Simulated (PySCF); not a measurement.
PySCF input file for Ga(Br)2(OH) (Br2GaHO), SMILES [OH][Ga]([Br])[Br], PBE/def2-TZVP. Geometry optimised at PBE0-D3(BJ)/def2-SVP. The structure was generated by enumeration; whether it is a known compound was not checked. One conformer was computed; it need not be the lowest.

```python
import numpy as np
from pyscf import gto, scf, dft, lo
from pyscf.data import radii
from pyscf.prop.polarizability import rks as pol

mol = gto.M(
    atom='''
    Ga    0.55879687    0.00660511   -0.00000000
    Br   -0.56395389   -1.97007737    0.00000000
    Br   -0.54056777    1.97917940    0.00000000
    O     2.32577610    0.03915005    0.00000000
    H     2.72934615   -0.83652986    0.00000000
    ''',
    basis='def2-TZVP',
    charge=0,
    spin=0,
    symmetry=True,
    max_memory=1600,
    verbose=4,
)
mf = dft.RKS(mol, xc='pbe').density_fit(auxbasis='def2-universal-jkfit')
mf.grids.level = 3
mf.conv_tol = 1e-10
mf.max_cycle = 100
mf.kernel()
mf.analyze()

# [left out here: the lines that compute and print the populations, bond orders and multipoles]
```

Log of the run:

```
PySCF version 2.14.0

[INPUT] verbose = 4
[INPUT] num. atoms = 5
[INPUT] num. electrons = 110
[INPUT] charge = 0
[INPUT] spin (= nelec alpha-beta = 2S) = 0
[INPUT] symmetry True subgroup None
[INPUT] Mole.unit = angstrom
[INPUT] Symbol           X                Y                Z      unit          X                Y                Z       unit  Magmom
[INPUT]  1 Ga     0.558796870000   0.006605110000   0.000000000000 AA    1.055973043564   0.012481848923   0.000000000000 Bohr   0.0
[INPUT]  2 Br    -0.563953890000  -1.970077370000   0.000000000000 AA   -1.065718398983  -3.722906673503   0.000000000000 Bohr   0.0
[INPUT]  3 Br    -0.540567770000   1.979179400000   0.000000000000 AA   -1.021525037067   3.740107017381   0.000000000000 Bohr   0.0
[INPUT]  4 O      2.325776100000   0.039150050000   0.000000000000 AA    4.395079856059   0.073982872263   0.000000000000 Bohr   0.0
[INPUT]  5 H      2.729346150000  -0.836529860000   0.000000000000 AA    5.157716722636  -1.580812330421   0.000000000000 Bohr   0.0

nuclear repulsion = 851.168354258575
point group symmetry = Cs
symmetry origin: [-3.09227910e-09 -2.01858732e-17  0.00000000e+00]
symmetry axis x: [1.0000000e+00 6.7197513e-10 0.0000000e+00]
symmetry axis y: [-6.7197513e-10  1.0000000e+00  0.0000000e+00]
symmetry axis z: [0. 0. 1.]
num. orbitals of irrep A' = 122
num. orbitals of irrep A" = 59
number of shells = 63
number of NR pGTOs = 360
number of NR cGTOs = 181
basis = def2-TZVP
ecp = {}


[settings echo left out]
init E= -7145.71775211617
HOMO (A') = -0.300145216629924  LUMO (A') = -0.103424842174284  gap/eV = 5.35303
cycle= 1 E= -7147.76874152021  delta_E= -2.05  |g|= 1.47  |ddm|=  2.3
HOMO (A") = -0.162129124692277  LUMO (A') = -0.0840271749111992  gap/eV = 2.12526
cycle= 2 E= -7144.76331151212  delta_E= 3.01  |g|= 3.72  |ddm|= 3.34
HOMO (A') = -0.224868586315633  LUMO (A') = -0.103979291719739  gap/eV = 3.28957
cycle= 3 E= -7147.85547645422  delta_E= -3.09  |g|= 0.912  |ddm|= 3.15
[...]
MO #111 (A" #35), energy= 1.33514125509358 occ= 0
MO #112 (A" #36), energy= 1.35842623016434 occ= 0
MO #113 (A' #77), energy= 1.38589637614781 occ= 0
MO #114 (A' #78), energy= 1.40045730284582 occ= 0
MO #115 (A' #79), energy= 1.44076802064507 occ= 0
MO #116 (A" #37), energy= 1.44109233997734 occ= 0
MO #117 (A" #38), energy= 1.44290664409101 occ= 0
MO #118 (A' #80), energy= 1.44571766602141 occ= 0
MO #119 (A" #39), energy= 1.48015000815952 occ= 0
MO #120 (A' #81), energy= 1.4811724743701 occ= 0
MO #121 (A' #82), energy= 1.49965529058773 occ= 0
MO #122 (A' #83), energy= 1.52163638246211 occ= 0
MO #123 (A' #84), energy= 1.52614246376094 occ= 0
MO #124 (A" #40), energy= 1.52782484037616 occ= 0
MO #125 (A" #41), energy= 1.53095397800208 occ= 0
MO #126 (A' #85), energy= 1.54532264960935 occ= 0
MO #127 (A" #42), energy= 1.55309488204931 occ= 0
MO #128 (A' #86), energy= 1.58271045148238 occ= 0
MO #129 (A' #87), energy= 1.60124507840494 occ= 0
MO #130 (A' #88), energy= 1.64214396928576 occ= 0
MO #131 (A' #89), energy= 1.68725504599016 occ= 0
MO #132 (A" #43), energy= 1.69802681049578 occ= 0
MO #133 (A' #90), energy= 1.75117772379448 occ= 0
MO #134 (A" #44), energy= 1.77746273627569 occ= 0
MO #135 (A' #91), energy= 1.79426455779244 occ= 0
MO #136 (A" #45), energy= 1.85641268082117 occ= 0
MO #137 (A' #92), energy= 1.87104321895644 occ= 0
MO #138 (A' #93), energy= 1.91844904304628 occ= 0
MO #139 (A' #94), energy= 2.01960896605154 occ= 0
MO #140 (A" #46), energy= 2.06416262460347 occ= 0
MO #141 (A' #95), energy= 2.12455778196549 occ= 0
MO #142 (A" #47), energy= 2.18462823125624 occ= 0
MO #143 (A" #48), energy= 2.26023255044685 occ= 0
MO #144 (A' #96), energy= 2.26809514183934 occ= 0
MO #145 (A' #97), energy= 2.29362541433237 occ= 0
MO #146 (A' #98), energy= 2.36404738069361 occ= 0
MO #147 (A' #99), energy= 2.40099969311204 occ= 0
MO #148 (A" #49), energy= 2.60886343023763 occ= 0
MO #149 (A' #100), energy= 2.63805926452805 occ= 0
MO #150 (A' #101), energy= 2.81811314695732 occ= 0
MO #151 (A" #50), energy= 3.09422305639843 occ= 0
MO #152 (A' #102), energy= 3.1743041573889 occ= 0
MO #153 (A' #103), energy= 3.66011847319105 occ= 0
MO #154 (A' #104), energy= 3.72961401516299 occ= 0
MO #155 (A' #105), energy= 3.78057495945325 occ= 0
MO #156 (A" #51), energy= 3.87765933812295 occ= 0
MO #157 (A" #52), energy= 3.88283531329749 occ= 0
MO #158 (A' #106), energy= 3.89723307203542 occ= 0
MO #159 (A' #107), energy= 3.90116260015902 occ= 0
MO #160 (A" #53), energy= 3.95779986384509 occ= 0
MO #161 (A" #54), energy= 3.97150618945054 occ= 0
MO #162 (A' #108), energy= 4.03466722479016 occ= 0
MO #163 (A' #109), energy= 4.06821790272189 occ= 0
MO #164 (A' #110), energy= 4.1986424614522 occ= 0
MO #165 (A' #111), energy= 4.35256631673303 occ= 0
MO #166 (A" #55), energy= 4.99950563829009 occ= 0
MO #167 (A' #112), energy= 5.01290098196149 occ= 0
MO #168 (A" #56), energy= 5.06193141457851 occ= 0
MO #169 (A' #113), energy= 5.08342878874006 occ= 0
MO #170 (A' #114), energy= 5.22755178062152 occ= 0
MO #171 (A" #57), energy= 5.26518160514345 occ= 0
MO #172 (A' #115), energy= 5.34329106422722 occ= 0
MO #173 (A' #116), energy= 6.0451892816631 occ= 0
MO #174 (A" #58), energy= 6.20631933934801 occ= 0
MO #175 (A" #59), energy= 6.35889401173725 occ= 0
MO #176 (A' #117), energy= 6.39380197527836 occ= 0
MO #177 (A' #118), energy= 6.65870781035765 occ= 0
MO #178 (A' #119), energy= 6.85102423950836 occ= 0
MO #179 (A' #120), energy= 7.22742157332608 occ= 0
MO #180 (A' #121), energy= 7.32790374641659 occ= 0
MO #181 (A' #122), energy= 43.0501019776278 occ= 0
 ** Mulliken pop on meta-lowdin orthogonal AOs  **
 ** Mulliken pop  **
pop of  0 Ga 1s           1.99997
pop of  0 Ga 2s           1.99958
pop of  0 Ga 3s           1.99617
pop of  0 Ga 4s           0.89428
pop of  0 Ga 5s           0.01270
pop of  0 Ga 6s           0.00096
pop of  0 Ga 2px          1.99995
pop of  0 Ga 2py          1.99995
pop of  0 Ga 2pz          1.99995
pop of  0 Ga 3px          1.99983
pop of  0 Ga 3py          1.99982
pop of  0 Ga 3pz          1.99986
pop of  0 Ga 4px          0.46147
pop of  0 Ga 4py          0.48681
pop of  0 Ga 4pz          0.38226
pop of  0 Ga 5px          0.01394
pop of  0 Ga 5py          0.01786
pop of  0 Ga 5pz          0.00324
pop of  0 Ga 6px          0.00034
pop of  0 Ga 6py          0.00042
pop of  0 Ga 6pz          0.00018
pop of  0 Ga 3dxy         1.99795
pop of  0 Ga 3dyz         1.99853
pop of  0 Ga 3dz^2        1.99668
pop of  0 Ga 3dxz         1.99886
pop of  0 Ga 3dx2-y2      1.99669
pop of  0 Ga 4dxy         0.00404
pop of  0 Ga 4dyz         0.00304
pop of  0 Ga 4dz^2        0.00114
pop of  0 Ga 4dxz         0.00453
pop of  0 Ga 4dx2-y2      0.00394
pop of  0 Ga 5dxy         0.00161
pop of  0 Ga 5dyz         0.00249
pop of  0 Ga 5dz^2        0.00077
pop of  0 Ga 5dxz         0.00321
pop of  0 Ga 5dx2-y2      0.00174
pop of  0 Ga 6dxy         0.00109
pop of  0 Ga 6dyz         0.00034
pop of  0 Ga 6dz^2        0.00025
pop of  0 Ga 6dxz         0.00016
pop of  0 Ga 6dx2-y2      0.00072
pop of  0 Ga 4f-3         0.00162
pop of  0 Ga 4f-2         0.00048
pop of  0 Ga 4f-1         0.00081
pop of  0 Ga 4f+0         0.00135
pop of  0 Ga 4f+1         0.00073
pop of  0 Ga 4f+2         0.00049
pop of  0 Ga 4f+3         0.00215
pop of  1 Br 1s           1.99997
pop of  1 Br 2s           1.99923
pop of  1 Br 3s           1.99883
pop of  1 Br 4s           1.89604
pop of  1 Br 5s           0.00168
pop of  1 Br 6s           0.00185
pop of  1 Br 2px          1.99998
pop of  1 Br 2py          1.99998
pop of  1 Br 2pz          1.99998
pop of  1 Br 3px          1.99972
pop of  1 Br 3py          1.99967
pop of  1 Br 3pz          1.99974
pop of  1 Br 4px          1.82118
pop of  1 Br 4py          1.59614
pop of  1 Br 4pz          1.87901
pop of  1 Br 5px          0.00116
pop of  1 Br 5py          0.00164
pop of  1 Br 5pz          0.00083
pop of  1 Br 6px          0.00030
pop of  1 Br 6py          0.00040
pop of  1 Br 6pz          0.00021
pop of  1 Br 3dxy         1.99986
pop of  1 Br 3dyz         1.99987
pop of  1 Br 3dz^2        1.99988
pop of  1 Br 3dxz         1.99989
pop of  1 Br 3dx2-y2      1.99987
pop of  1 Br 4dxy         0.00480
pop of  1 Br 4dyz         0.00207
pop of  1 Br 4dz^2        0.00182
pop of  1 Br 4dxz         0.00088
pop of  1 Br 4dx2-y2      0.00339
pop of  1 Br 5dxy         0.00043
pop of  1 Br 5dyz         0.00020
pop of  1 Br 5dz^2        0.00016
pop of  1 Br 5dxz         0.00010
pop of  1 Br 5dx2-y2      0.00033
pop of  1 Br 6dxy         0.00003
pop of  1 Br 6dyz         0.00001
pop of  1 Br 6dz^2        0.00002
pop of  1 Br 6dxz         0.00001
pop of  1 Br 6dx2-y2      0.00001
pop of  1 Br 4f-3         0.00030
pop of  1 Br 4f-2         0.00017
pop of  1 Br 4f-1         0.00021
pop of  1 Br 4f+0         0.00012
pop of  1 Br 4f+1         0.00008
pop of  1 Br 4f+2         0.00007
pop of  1 Br 4f+3         0.00054
pop of  2 Br 1s           1.99997
pop of  2 Br 2s           1.99923
pop of  2 Br 3s           1.99879
pop of  2 Br 4s           1.89108
pop of  2 Br 5s           0.00166
pop of  2 Br 6s           0.00184
pop of  2 Br 2px          1.99998
pop of  2 Br 2py          1.99998
pop of  2 Br 2pz          1.99998
pop of  2 Br 3px          1.99973
pop of  2 Br 3py          1.99967
pop of  2 Br 3pz          1.99974
pop of  2 Br 4px          1.82174
pop of  2 Br 4py          1.57844
pop of  2 Br 4pz          1.87611
pop of  2 Br 5px          0.00114
pop of  2 Br 5py          0.00174
pop of  2 Br 5pz          0.00074
pop of  2 Br 6px          0.00035
pop of  2 Br 6py          0.00033
pop of  2 Br 6pz          0.00022
pop of  2 Br 3dxy         1.99986
pop of  2 Br 3dyz         1.99987
pop of  2 Br 3dz^2        1.99988
pop of  2 Br 3dxz         1.99989
pop of  2 Br 3dx2-y2      1.99987
pop of  2 Br 4dxy         0.00518
pop of  2 Br 4dyz         0.00227
pop of  2 Br 4dz^2        0.00184
pop of  2 Br 4dxz         0.00077
pop of  2 Br 4dx2-y2      0.00322
pop of  2 Br 5dxy         0.00044
pop of  2 Br 5dyz         0.00023
pop of  2 Br 5dz^2        0.00016
pop of  2 Br 5dxz         0.00008
pop of  2 Br 5dx2-y2      0.00027
pop of  2 Br 6dxy         0.00002
pop of  2 Br 6dyz         0.00001
pop of  2 Br 6dz^2        0.00001
pop of  2 Br 6dxz         0.00001
pop of  2 Br 6dx2-y2      0.00001
pop of  2 Br 4f-3         0.00033
pop of  2 Br 4f-2         0.00018
pop of  2 Br 4f-1         0.00022
pop of  2 Br 4f+0         0.00012
pop of  2 Br 4f+1         0.00008
pop of  2 Br 4f+2         0.00008
pop of  2 Br 4f+3         0.00059
pop of  3 O 1s            1.99993
pop of  3 O 2s            1.66582
pop of  3 O 3s            0.00266
pop of  3 O 4s            0.00067
pop of  3 O 5s            0.00006
pop of  3 O 2px           1.56944
pop of  3 O 2py           1.56240
pop of  3 O 2pz           1.82990
pop of  3 O 3px           0.00435
pop of  3 O 3py           0.00269
pop of  3 O 3pz           0.00353
pop of  3 O 4px           0.00034
pop of  3 O 4py           0.00031
pop of  3 O 4pz           0.00010
pop of  3 O 3dxy          0.00188
pop of  3 O 3dyz          0.00136
pop of  3 O 3dz^2         0.00236
pop of  3 O 3dxz          0.00065
pop of  3 O 3dx2-y2       0.00350
pop of  3 O 4dxy          0.00008
pop of  3 O 4dyz          0.00009
pop of  3 O 4dz^2         0.00030
pop of  3 O 4dxz          0.00009
pop of  3 O 4dx2-y2       0.00030
pop of  3 O 4f-3          0.00005
pop of  3 O 4f-2          0.00003
pop of  3 O 4f-1          0.00021
pop of  3 O 4f+0          0.00010
pop of  3 O 4f+1          0.00010
pop of  3 O 4f+2          0.00000
pop of  3 O 4f+3          0.00034
pop of  4 H 1s            0.63450
pop of  4 H 2s            0.00650
pop of  4 H 3s            0.00591
pop of  4 H 2px           0.00116
pop of  4 H 2py           0.00098
pop of  4 H 2pz           0.00176
 [note: PySCF takes these on meta-Lowdin orbitals]
 ** Mulliken atomic charges  **
charge of    0Ga =      0.70504
charge of    1Br =     -0.21266
charge of    2Br =     -0.18795
charge of    3O =     -0.65363
charge of    4H =      0.34919
Dipole moment(X, Y, Z, Debye):  0.67049, -1.09778,  0.00000
Mulliken charges [ 0.5401 -0.2074 -0.1921 -0.4525  0.3119] spin [0. 0. 0. 0. 0.]
lowdin charges [-0.4781  0.2146  0.2412 -0.1533  0.1755] spin [0. 0. 0. 0. 0.]
meta_lowdin charges [ 0.705  -0.2127 -0.1879 -0.6536  0.3492] spin [0. 0. 0. 0. 0.]
IAO charges [ 0.7325 -0.2083 -0.1846 -0.707   0.3674] spin [0. 0. 0. 0. 0.]
bond order Ga1-Br2: Mayer 1.112, Wiberg (Lowdin) 1.866
bond order Ga1-Br3: Mayer 1.141, Wiberg (Lowdin) 1.899
bond order Ga1-O4: Mayer 1.221, Wiberg (Lowdin) 1.623
bond order Ga1-H5: Mayer 0.023, Wiberg (Lowdin) 0.106
bond order O4-H5: Mayer 0.883, Wiberg (Lowdin) 1.029
dipole / D [ 0.6705 -1.0978  0.    ] traceless quadrupole (Buckingham) / D A [[-0.5134 -6.4632  0.    ]
 [-6.4632 -1.4281  0.    ]
 [ 0.      0.      1.9415]]
ESP charges [ 0.49   -0.1775 -0.1269 -0.5439  0.3583]
Isotropic polarizability 71.4987333042
Polarizability anisotropy 37.6651491735
```

The run converged.

Cost: very roughly 50 core-seconds.
